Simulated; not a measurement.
## Nudged elastic band run: ClH5MgOSi

Input file:

```yaml
crystal:
  periodic: [false, false, false]
  atoms:
    - { symbol: Mg, position_ang: [-1.367576, -1.078126, -0.07839] }
    - { symbol: O, position_ang: [-1.785365, -1.757464, 1.497287] }
    - { symbol: Cl, position_ang: [-1.296124, -0.55258, -2.231708] }
    - { symbol: H, position_ang: [0.360901, 0.169894, 0.444565] }
    - { symbol: Si, position_ang: [1.255212, 1.083417, -0.357784] }
    - { symbol: H, position_ang: [-1.76613, -1.942562, 2.433269] }
    - { symbol: H, position_ang: [1.955048, 0.276713, -1.386855] }
    - { symbol: H, position_ang: [2.222322, 1.641719, 0.627501] }
    - { symbol: H, position_ang: [0.421811, 2.158989, -0.947985] }
basis:
  gaussian: { orbitals: def2-SVP }
hamiltonian:
  xc: b3lyp
  dispersion: d4
neb:
  order_check: false
  images: 5
  f_tol: 0.05
  max_iterations: 60
  final_atoms:
    - { symbol: Mg, position_ang: [-0.70084748, -0.41124211, -0.60266157] }
    - { symbol: O, position_ang: [-1.03124191, -1.140178, 1.30434891] }
    - { symbol: Cl, position_ang: [-2.4407317, -1.59895496, -1.40253852] }
    - { symbol: H, position_ang: [-0.64983129, -1.04699544, 2.187519] }
    - { symbol: Si, position_ang: [1.30087676, 1.20604469, -0.70548181] }
    - { symbol: H, position_ang: [-1.78929963, -1.74741562, 1.3351287] }
    - { symbol: H, position_ang: [2.43851646, 0.73076521, -1.56315905] }
    - { symbol: H, position_ang: [1.90722904, 1.42727537, 0.65513729] }
    - { symbol: H, position_ang: [0.96542874, 2.58070087, -1.20839295] }
  initial_path:
    images:
      - { positions_ang: [[-1.367576, -1.078126, -0.07839], [-1.785365, -1.757464, 1.497287], [-1.296124, -0.55258, -2.231708], [0.360901, 0.169894, 0.444565], [1.255212, 1.083417, -0.357784], [-1.76613, -1.942562, 2.433269], [1.955048, 0.276713, -1.386855], [2.222322, 1.641719, 0.627501], [0.421811, 2.158989, -0.947985]] }
      - { positions_ang: [[-1.34749234, -1.00209882, -0.36749612], [-1.51004446, -1.52962497, 1.47646181], [-1.5478544, -0.69254091, -2.47296387], [0.19960631, 0.01493318, 0.5879395], [1.16485999, 0.99565087, -0.28794188], [-1.44990862, -1.69444023, 2.41283799], [1.97797499, 0.28488105, -1.27714127], [2.04964989, 1.47454647, 0.78461855], [0.46330764, 2.14869336, -0.8564147]] }
      - { positions_ang: [[-1.32740869, -0.92607165, -0.65660225], [-1.23472392, -1.30178594, 1.45563661], [-1.7995848, -0.83250182, -2.71421973], [0.03831161, -0.14002764, 0.731314], [1.07450799, 0.90788473, -0.21809976], [-1.13368725, -1.44631846, 2.39240698], [2.00090199, 0.2930491, -1.16742755], [1.87697779, 1.30737394, 0.94173609], [0.50480429, 2.13839772, -0.7648444]] }
      - { positions_ang: [[-1.30732503, -0.85004447, -0.94570837], [-0.95940339, -1.07394691, 1.43481142], [-2.0513152, -0.97246273, -2.9554756], [-0.12298308, -0.29498845, 0.8746885], [0.98415598, 0.8201186, -0.14825763], [-0.81746587, -1.19819669, 2.37197597], [2.02382898, 0.30121716, -1.05771382], [1.70430568, 1.14020141, 1.09885364], [0.54630093, 2.12810208, -0.6732741]] }
      - { positions_ang: [[-1.10516585, -0.70377702, -0.83135944], [-0.98334956, -1.09602394, 1.39132392], [-2.1811207, -1.18129347, -2.43782991], [-0.29859915, -0.54565745, 1.31229866], [1.08972957, 0.94876063, -0.33399902], [-1.14141046, -1.38126966, 2.02636021], [2.16205814, 0.44439984, -1.22619556], [1.7719468, 1.23589273, 0.95094819], [0.6860102, 2.27896835, -0.85164705]] }
      - { positions_ang: [[-0.90300666, -0.55750956, -0.7170105], [-1.00729574, -1.11810097, 1.34783642], [-2.3109262, -1.39012421, -1.92018421], [-0.47421522, -0.79632644, 1.74990883], [1.19530317, 1.07740266, -0.51974042], [-1.46535504, -1.56434264, 1.68074445], [2.3002873, 0.58758252, -1.3946773], [1.83958792, 1.33158405, 0.80304274], [0.82571947, 2.42983461, -1.03002]] }
      - { positions_ang: [[-0.70084748, -0.41124211, -0.60266157], [-1.03124191, -1.140178, 1.30434891], [-2.4407317, -1.59895496, -1.40253852], [-0.64983129, -1.04699544, 2.187519], [1.30087676, 1.20604469, -0.70548181], [-1.78929963, -1.74741562, 1.3351287], [2.43851646, 0.73076521, -1.56315905], [1.90722904, 1.42727537, 0.65513729], [0.96542874, 2.58070087, -1.20839295]] }
```

Launched with:

```bash
$ dft run input.yaml --threads 2 --pin off --max-ram 3072MiB --backend cpu --events-out ev --progress --plain --runs-dir out
```

Output, in part (warnings, iteration lines, the closing report on the highest movable image, with atoms numbered from 0):

```
NEB end point (image 0): max|allowed force component| = 2.270e-2 eV/Å (the criterion of neb.relax_end_points is 1.000e-2)
NEB end point (image 6): max|allowed force component| = 9.494e-3 eV/Å (the criterion of neb.relax_end_points is 1.000e-2)
NEB iter   1: max|band force component| = 3.149e1 eV/Å  barrier→ = 5.8088 eV  barrier← = 5.6925 eV  Δτ_max = 0.2000 Å  (176 SCF iters)
NEB iter   2: max|band force component| = 2.322e0 eV/Å  barrier→ = 1.2528 eV  barrier← = 1.1365 eV  Δτ_max = 0.2000 Å  (151 SCF iters)
NEB iter   3: max|band force component| = 6.069e0 eV/Å  barrier→ = 1.2089 eV  barrier← = 1.0925 eV  Δτ_max = 0.1007 Å  (140 SCF iters)
NEB iter   4: max|band force component| = 6.608e-1 eV/Å  barrier→ = 0.8808 eV  barrier← = 0.7645 eV  Δτ_max = 0.1238 Å  (141 SCF iters)
NEB iter   5: max|band force component| = 5.886e-1 eV/Å  barrier→ = 0.7933 eV  barrier← = 0.6770 eV  Δτ_max = 0.2000 Å  (142 SCF iters)
NEB iter   6: max|band force component| = 2.340e0 eV/Å  barrier→ = 0.9627 eV  barrier← = 0.8464 eV  Δτ_max = 0.1008 Å  (141 SCF iters)
NEB iter   7: max|band force component| = 5.668e-1 eV/Å  barrier→ = 0.7604 eV  barrier← = 0.6440 eV  CI = image 3  Δτ_max = 0.1984 Å  (142 SCF iters)
NEB iter   8: max|band force component| = 7.304e-1 eV/Å  barrier→ = 0.8990 eV  barrier← = 0.7827 eV  CI = image 3  Δτ_max = 0.2000 Å  (143 SCF iters)
NEB iter   9: max|band force component| = 6.432e-1 eV/Å  barrier→ = 1.0621 eV  barrier← = 0.9458 eV  CI = image 3  Δτ_max = 0.2000 Å  (144 SCF iters)
NEB iter  10: max|band force component| = 7.078e-1 eV/Å  barrier→ = 1.1972 eV  barrier← = 1.0809 eV  CI = image 3  Δτ_max = 0.0996 Å  (144 SCF iters)
NEB iter  11: max|band force component| = 6.349e-1 eV/Å  barrier→ = 1.1775 eV  barrier← = 1.0612 eV  CI = image 3  Δτ_max = 0.0874 Å  (143 SCF iters)
NEB iter  12: max|band force component| = 2.581e-1 eV/Å  barrier→ = 1.1370 eV  barrier← = 1.0207 eV  CI = image 3  Δτ_max = 0.0996 Å  (145 SCF iters)
NEB iter  13: max|band force component| = 2.319e-1 eV/Å  barrier→ = 1.1246 eV  barrier← = 1.0083 eV  CI = image 3  Δτ_max = 0.0281 Å  (135 SCF iters)
NEB iter  14: max|band force component| = 2.660e-1 eV/Å  barrier→ = 1.1183 eV  barrier← = 1.0020 eV  CI = image 3  Δτ_max = 0.0141 Å  (122 SCF iters)
NEB iter  15: max|band force component| = 2.258e-1 eV/Å  barrier→ = 1.1140 eV  barrier← = 0.9976 eV  CI = image 3  Δτ_max = 0.0283 Å  (117 SCF iters)
NEB iter  16: max|band force component| = 1.502e-1 eV/Å  barrier→ = 1.1052 eV  barrier← = 0.9889 eV  CI = image 3  Δτ_max = 0.0513 Å  (122 SCF iters)
NEB iter  17: max|band force component| = 8.655e-2 eV/Å  barrier→ = 1.0998 eV  barrier← = 0.9834 eV  CI = image 3  Δτ_max = 0.0423 Å  (131 SCF iters)
NEB iter  18: max|band force component| = 6.011e-2 eV/Å  barrier→ = 1.0994 eV  barrier← = 0.9831 eV  CI = image 3  Δτ_max = 0.0572 Å  (138 SCF iters)
NEB iter  19: max|band force component| = 1.203e-1 eV/Å  barrier→ = 1.0982 eV  barrier← = 0.9818 eV  CI = image 3  Δτ_max = 0.0286 Å  (122 SCF iters)
NEB iter  20: max|band force component| = 2.793e-2 eV/Å  barrier→ = 1.0981 eV  barrier← = 0.9817 eV  CI = image 3  Δτ_max = 0.0000 Å  (239 SCF iters)
Total energy: -27966.98102010 eV, -1027.7675957882 hartree
Atom 0 at    -1.175023    -0.787550    -0.704398 Å, force     0.003234     0.005418    -0.009605 eV/Å
Atom 1 at    -0.987028    -1.044077     1.147935 Å, force    -0.013953    -0.010664     0.001073 eV/Å
Atom 2 at    -2.186431    -1.175954    -2.624038 Å, force    -0.001392    -0.001768     0.001468 eV/Å
Atom 3 at    -0.059657    -0.231283     0.843959 Å, force     0.008458     0.004899     0.003172 eV/Å
Atom 4 at     1.082205     0.886491    -0.083414 Å, force     0.002522    -0.000047     0.004003 eV/Å
Atom 5 at    -1.164616    -1.381185     2.035232 Å, force     0.002334     0.000680     0.006855 eV/Å
Atom 6 at     2.047957     0.308084    -1.073212 Å, force     0.001504     0.001678    -0.001643 eV/Å
Atom 7 at     1.879207     1.261108     1.128260 Å, force    -0.002597    -0.001938    -0.003228 eV/Å
Atom 8 at     0.563484     2.164366    -0.670425 Å, force    -0.000109     0.001741    -0.002095 eV/Å
Dipole moment:     0.004404    -0.167645     0.779126 e Å
```

It converged. A vibrational analysis at the climbing image gives one clearly imaginary mode, 1228i cm⁻¹: a first-order saddle point. The orbitals stay closed-shell, which can raise the energy where a bond breaks towards radicals; this wasn't checked here.

Final band (atoms are numbered from 1 in the order of the input):

```json
{"image": "0", "path coordinate (Å)": "0.00", "energy (kcal/mol)": "0.0", "H4–Si5 (Å)": "1.51", "Mg1–Si5 (Å)": "3.41", "O2–H4 (Å)": "3.07"}
{"image": "1", "path coordinate (Å)": "0.90", "energy (kcal/mol)": "0.9", "H4–Si5 (Å)": "1.50", "Mg1–Si5 (Å)": "3.49", "O2–H4 (Å)": "2.84"}
{"image": "2", "path coordinate (Å)": "1.80", "energy (kcal/mol)": "5.5", "H4–Si5 (Å)": "1.51", "Mg1–Si5 (Å)": "3.36", "O2–H4 (Å)": "2.18"}
{"image": "3", "path coordinate (Å)": "2.70", "energy (kcal/mol)": "25.3", "H4–Si5 (Å)": "1.85", "Mg1–Si5 (Å)": "2.88", "O2–H4 (Å)": "1.27"}
{"image": "4", "path coordinate (Å)": "3.76", "energy (kcal/mol)": "7.7", "H4–Si5 (Å)": "2.62", "Mg1–Si5 (Å)": "2.61", "O2–H4 (Å)": "0.98"}
{"image": "5", "path coordinate (Å)": "4.81", "energy (kcal/mol)": "3.3", "H4–Si5 (Å)": "3.36", "Mg1–Si5 (Å)": "2.58", "O2–H4 (Å)": "0.97"}
{"image": "6", "path coordinate (Å)": "5.87", "energy (kcal/mol)": "2.7", "H4–Si5 (Å)": "4.15", "Mg1–Si5 (Å)": "2.58", "O2–H4 (Å)": "0.97"}
```

The run took 3.2 min on 2 threads of Arm Neoverse V2, on a shared host, peak memory 0.19 GiB.
